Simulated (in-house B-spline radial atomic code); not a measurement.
**Binding energies in the actinium ion Ac⁸⁺**

NIST's tabulated ground configuration is [Xe] 4f14 5d10 6s2 6p1; each binding energy is the energy of the ion with one electron taken from that subshell, relaxed, less that of the parent. Computed with an all-electron radial atomic-structure program (B-spline basis): Dirac-Hartree-Fock, average of configuration, Fermi nucleus of rms radius 5.66974 fm. Energies include first-order Breit, QED and recoil terms.

```tsv
subshell	X-ray name	binding energy (eV)	-ε (eV)	relaxation (eV)
1s	K	106861	107613.9	97.7
3d3/2	M4	3479.2	3518.6	32.5
3d5/2	M5	3328.7	3364.8	31.5
4s	N1	1382.8	1399.2	11.9
4d3/2	N4	787.4	799.1	10.6
4d5/2	N5	752	762.6	10.2
4f5/2	N6	423.2	433.8	10.8
4f7/2	N7	414.6	424.7	10.5
5s	O1	383.2	387.0	2.9
5d3/2	O4	187.3	189.1	1.8
5d5/2	O5	181	182.6	1.6
6s	P1	130.9	131.4	0.3
6p	-	107.7	108.0	0.2
```

Relaxation = -ε minus the binding energy without Breit, QED and recoil terms.

Emission lines follow as differences of binding energies, with λ = 12398.42 eV·Å / E:

```csv
line,holes,energy (eV),wavelength (Å)
M5-N7,3d5/2 → 4f7/2,2914.1,4.2546
M4-N6,3d3/2 → 4f5/2,3056.0,4.0571
```

(1) What does it cost to remove two 3d3/2 electrons?

(2) What does it cost to remove two 4f7/2 electrons?

(3) What does it cost to remove both a 5s and a 5d5/2 electron?

Results:

(1) 7063.5 eV, which is 105.1 eV more than the two single binding energies together.

(2) 872.54 eV, which is 43.27 eV more than the two single binding energies together.

(3) 587.73 eV, which is 23.58 eV more than the two single binding energies together.

Time and hardware: 37 timed runs behind this took 1.3 to 1.8 s of wall time each (median 1.5 s), on one thread (processor not recorded).
